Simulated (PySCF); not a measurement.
F3OTa, charge +1, doublet, geometry from GFN2-xTB (such geometries of metal compounds can be far from the true shape) (the multiplicity is a formal guess) (core potentials on Ta); TPSS/def2-SVP in PySCF.

A correct input:

PySCF was given this input:
```python
from pyscf import gto, scf, dft

mol = gto.M(
    atom='''
Ta
O  1 1.796662
F  1 1.802046 2 109.571199
F  1 1.802046 2 109.571199 3 -120.000000
F  1 1.802046 2 109.571199 3 120.000000
''',
    basis='def2-svp',
    ecp={'Ta': 'def2-svp'},
    charge=1,
    spin=1,
    verbose=3,
)

mf = dft.UKS(mol)
mf.xc = 'tpss'
mf.kernel()
```

It converges to -431.36709 Eh.

Edit:
```diff
 ''',
-    basis='def2-svp',
-    ecp={'Ta': 'def2-svp'},
+    basis='6-311g**',
     charge=1,
```

Task: What happens when this is run?

Result: 6-311G** has no functions for one of the elements. The run stops with an error: `pyscf.lib.exceptions.BasisNotFoundError: Basis set not found for Ta in 6-311g**`.

Edit:
```diff
 O  1 1.796662
-F  1 1.802046 2 109.571199
+F  1 1.802046 1 109.571199
 F  1 1.802046 2 109.571199 3 -120.000000
```

Task: What happens when this is run?

Result: Row 3 names one atom for both the bond and the angle. The run stops with an error: `numpy.linalg.LinAlgError: A singular matrix detected: slice(s) [0] are singular.`.

Edit:
```diff
 mf.xc = 'tpss'
+mf.max_cycle = 2
 mf.kernel()
```

Task: What does the program do after this edit?

Result: max_cycle is too small for the SCF. The run doesn't converge: `SCF not converged.`.

Edit:
```diff
 O  1 1.796662
-F  1 1.802046 2 109.571199
+F  1 1.802046 2 1.912378
 F  1 1.802046 2 109.571199 3 -120.000000
```

Task: What does the program do after this edit?

Result: The angle in row 3 of the Z-matrix is in radians. The run ends without an error, but with the wrong result: 33.32377 Eh against -431.36709 Eh for the correct input (464.69 Eh). Signs: nuclear repulsion 835.04 Eh in place of 216.30 Eh.
